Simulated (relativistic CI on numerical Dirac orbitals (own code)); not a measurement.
Computed by Dirac-Coulomb-Breit CI, separate exchange-only KLI orbitals for each configuration, model QED (radiative potential, 1s self-energy scaled to tabulated hydrogen-like ionisation energies), unscaled Slater integrals (own radial code, finite nucleus).

The strongest absorption lines from the ground level of an ion, among the configurations computed and to levels below about 589 eV (vacuum wavelength in Å, gf): 33.425 (0.00095), 41.251 (0.0047), 51.517 (3.2), 63.947 (1.1).

Question: Which ion is it?
A. Rf XLI
B. Cf XXXVII
C. Cf XXXV
D. Cf XXXIII

Answer: C. Cf XXXV has 64 electrons and the ground level 4f14.5s2.5p2 3P_0; the strongest line goes to 4f14.5s2.5p.5d 3D°_1. The pattern of lines fixes the number of electrons, and along that sequence the line energies rise steadily with the charge (about as its square where n changes within one kind of shell, about linearly where n is kept but much faster in heavy ions where fine structure, which grows about as Z⁴, sets the gap, and irregularly where shells cross), which fixes Z. Configurations outside the model, such as inner-shell arrays, can give stronger lines. At this charge energies of transitions that change n are usually good to better than 1 %, and those within a shell (Δn = 0) to a few per cent.

LS names give the leading component of a level, which can be under half, so a name can repeat, a term be missing and a line seem to break the LS rules.

The calculation behind this took 2 s of wall time on one thread (processor not recorded).
